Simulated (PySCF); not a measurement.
# How methods differ on the excitation energy of Rn(2+)

Rn(2+) [Xe] 4f14 5d10 6s2 6p4 (3P) → Rn(2+) [Xe] 4f14 5d10 6s2 6p3 7s1 (5S), as a difference of total energies. Computed with PySCF 2.14 in aug-cc-pVTZ-PP with ECP60MDF, with a scalar-relativistic core potential. Correlated levels: valence: 5s2 5p6 5d10 frozen. The calculations carry no spin-orbit coupling.

```
           method  excitation energy (eV)
              UHF                  12.166
    MP2 (valence)                  12.337
SCS-MP2 (valence)                  12.569
   CCSD (valence)                  12.449
CCSD(T) (valence)                  12.442
```

How much does correlation contribute at CCSD(T) (valence)?

12.442 − (12.166) = 0.276 eV, measured against UHF.

Spin-orbit coupling is strong in these open shells (close to jj coupling). The scalar numbers leave it out and a first-order estimate fails, so it can dominate the gap to the real levels.

The promoted electron is Rydberg-like, and one or two diffuse shells describe it only roughly, which tends to raise the upper state.
